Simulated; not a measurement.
Relaxation path of C3H2S3 (intended: SMILES S=c1sccs1) (H8 moved onto S6). Method: B3LYP (VWN5)-D3(BJ)/def2-TZVP, restricted.

SMILES: S=c1sccs1
```xyz
8

S      2.5873    -0.1765     0.5975
C      1.1960    -0.1770     0.2664
S      0.2611    -1.5297    -0.0839
C     -1.2888    -0.8739    -0.3905
C     -1.3188     0.5183    -0.2660
S      0.2026     1.1751     0.1581
H     -2.1520    -1.4705    -0.6522
H      0.5125     2.5342     0.3706
```
Charge 0, spin multiplicity 1.

Energy above the end point at the optimiser's evaluations (trial steps that it rejected included):

| evaluation | kcal/mol |
|---|---|
| 1 | 67.99 |
| 2 | 26.75 |
| 3 | 18.12 |
| 4 | 14.12 |
| 5 | 6.25 |
| 6 | 4.44 |
| 7 | 3.95 |
| 8 | 5.39 |
| 9 | 1.02 |
| 10 | 0.80 |
| 11 | 0.12 |
| 12 | 0.04 |
| 13 | 0.01 |
| 14 | 0.00 |
| 15 | 0.02 |
| 16 | 0.00 |
| 17 | 0.00 |

Distances along the way (Å):

| evaluation | C5–H8 | S6–H8 |
|---|---|---|
| 1 | 2.80 | 1.41 |
| 4 | 2.72 | 1.36 |
| 7 | 2.54 | 1.42 |
| 10 | 2.44 | 1.35 |
| 13 | 2.41 | 1.35 |
| 17 | 2.40 | 1.35 |

Outcome: it keeps the bonding that the shown geometry already has, which is not the intended one; minimum (C1). Another start of this set ends 73.7 kcal/mol lower at this level (the intended structure, SMILES S=c1sccs1; C2v).
